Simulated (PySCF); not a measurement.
Geometry:
```
atom   x (Å)   y (Å)   z (Å)
 Cu1  -0.028   0.001   0.015
  N2  -0.013  -0.019   1.959
  C3  -0.096  -1.175   2.631
  C4  -0.076  -1.235   4.020
  C5   0.036  -0.048   4.740
  C6   0.123   1.153   4.041
  C7   0.093   1.123   2.652
  H8  -0.181  -2.082   2.027
  H9  -0.146  -2.201   4.522
 H10   0.056  -0.060   5.832
 H11   0.211   2.109   4.561
 H12   0.157   2.043   2.065
 C13  -0.029   0.019  -1.880
 C14  -1.214  -0.109  -2.631
 C15  -1.219  -0.098  -4.027
 C16  -0.023   0.045  -4.730
 C17   1.170   0.176  -4.020
 C18   1.159   0.162  -2.624
 H19  -2.175  -0.223  -2.118
 H20  -2.163  -0.201  -4.571
 H21  -0.021   0.055  -5.823
 H22   2.116   0.289  -4.559
 H23   2.119   0.266  -2.105
```

One computed conformer, gas phase, non-relativistic Hamiltonian, rapidly exchanging positions averaged. σ from GIAO-B3LYP/pcSseg-1 (pcSseg-2 on Cu); coordinates at the PBE0-D3(BJ)/def2-SVP level; PySCF 2.14.0 with density-fitted response routines.

Chemical shifts δ = σref − σ; TMS for 13C and 1H; NH3 for 15N, all at this level.

```tsv
atoms	nucleus	count	δ (ppm)
C13	13C	1	163.3
N2	15N	1	299.4
C15/C17	13C	2	132.1
C4/C6	13C	2	131.4
C14/C18	13C	2	147.0
C16	13C	1	130.3
C5	13C	1	145.0
H21	1H	1	?
H19/H23	1H	2	7.51
H9/H11	1H	2	?
H20/H22	1H	2	?
H8/H12	1H	2	8.67
C3/C7	13C	2	156.0
H10	1H	1	?
```

**Question.** Estimate the values marked ?.

**Answer.** 
- H10: 7.83 ppm, hydrogen on a carbon bonded to 2 C
- H9/H11: 7.39 ppm, hydrogen on a carbon bonded to 2 C
- H20/H22: 6.97 ppm, hydrogen on a carbon bonded to 2 C
- H21: 6.96 ppm, hydrogen on a carbon bonded to 2 C

Shifts are as computed, not scaled to solution data. Of 1313 compounds with measured shifts, 239 miss one by over three times the rms of a fit or turn the order of signals round; such compounds aren't used in these exercises. Experimental scales use liquid or dissolved standards, which lie at an offset from isolated NH3 (liquid NH3: subtract about 20 ppm). Unscaled 15N shifts of sp2 nitrogen come out 20 to 40 ppm too high even then.

Time and hardware: the B3LYP/pcSseg-1 Cu:pcSseg-2 NMR shielding run behind this (23 atoms in its input) took 1.7 min of wall time on 2 threads of Intel Xeon Platinum 8259CL, with a peak memory of 2.5 GiB. The host was shared, so the time is rough.
